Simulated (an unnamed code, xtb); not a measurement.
Relative energy of two structures of CH6FSi2+

Structure I: a singlet given by its coordinates. Structure II: a singlet given by its coordinates. Both are isolated ions in the gas phase, relaxed with B3LYP-D3(BJ)/def2-SVP.

I (Å):

```xyz
10

C    -0.6339   -0.9756   -0.2183
F     1.6550   -0.2869    0.6006
Si    0.1494   -0.8599    1.4838
Si    0.9250   -0.3863   -1.0823
H    -1.4943   -0.3009   -0.3538
H    -0.9316   -1.9992   -0.4972
H    -0.1981    0.2851    2.3425
H     0.5919   -2.1012    2.1413
H     0.9816    1.0054   -1.5608
H     1.7719   -1.3807   -1.7628
```

Close contacts (Å): C1–Si3 1.88, C1–Si4 1.88, F2–Si3 1.84, F2–Si4 1.84, C1–H5 1.10, C1–H6 1.10, Si3–H7 1.47, Si3–H8 1.47, Si4–H9 1.47, Si4–H10 1.47.

II (Å):

```tsv
atom	x (Å)	y (Å)	z (Å)
C	-0.5565	0.2158	1.1275
F	-0.0881	-0.3286	-1.7042
Si	0.5842	0.0482	-0.3093
Si	-0.0346	-1.5488	1.5606
H	-0.2736	0.9818	1.8656
H	-1.6189	0.3183	0.8561
H	1.9254	0.6384	-0.4108
H	-0.9449	-2.6402	1.1663
H	0.9294	-1.7410	2.6609
H	1.0072	-1.5289	0.2610
```

Close contacts (Å): C1–Si3 1.84, C1–Si4 1.89, F2–Si3 1.59, Si3–Si4 2.54, C1–H5 1.10, C1–H6 1.10, Si3–H7 1.47, Si3–H10 1.73, Si4–H8 1.47, Si4–H9 1.48, Si4–H10 1.67.

Question: Which of the two would you expect CCSD(T)/def2-SVP + ΔMP2/def2-TZVPP electronic energies to favour?

Answer: Structure I; the calculation gives E(II) − E(I) = +8.9 kcal/mol.

Level by level:

```
                             level               geometry  E(II) − E(I) (kcal/mol)  departure from the last row (kcal/mol)  job, with rough time for the two
             B3LYP-D3(BJ)/def2-SVP  B3LYP-D3(BJ)/def2-SVP                     +13.7                                    +4.8                optimisation, 25 s
                       HF/def2-SVP  B3LYP-D3(BJ)/def2-SVP                     +18.3                                    +9.4           part of the CCSD(T) run
                      MP2/def2-SVP  B3LYP-D3(BJ)/def2-SVP                     +14.9                                    +6.0           part of the CCSD(T) run
                  CCSD(T)/def2-SVP  B3LYP-D3(BJ)/def2-SVP                     +14.6                                    +5.7                      single point
CCSD(T)/def2-SVP + ΔMP2/def2-TZVPP  B3LYP-D3(BJ)/def2-SVP                      +8.9                                                        single point, 16 s
```

The levels shown agree on the order. The largest departure from CCSD(T)/def2-SVP + ΔMP2/def2-TZVPP is that of HF/def2-SVP, 9.4 kcal/mol. Levels run at GFN2-xTB geometries aren't shown. The last row adds to CCSD(T) the change of the MP2 difference between the two basis sets, here −5.7 kcal/mol, a large step that makes the value less sure.

With harmonic frequencies from B3LYP-D3(BJ)/def2-SVP (ideal gas, rigid rotor, one conformer each, 298.15 K, 1 atm): on the last row, ΔE + ΔZPE = +8.3, ΔH = +8.5, ΔG = +7.6 kcal/mol.

The correlated steps freeze 12 core orbitals. Mirror images aren't counted in ΔG. Codes used: unnamed code; the last row on 2 threads of Arm Neoverse V2 on a shared host.

12 timed runs behind this (inputs of 10 atoms), on 2 threads of Arm Neoverse V2. The machines were shared with other jobs. The unnamed code was a development build.
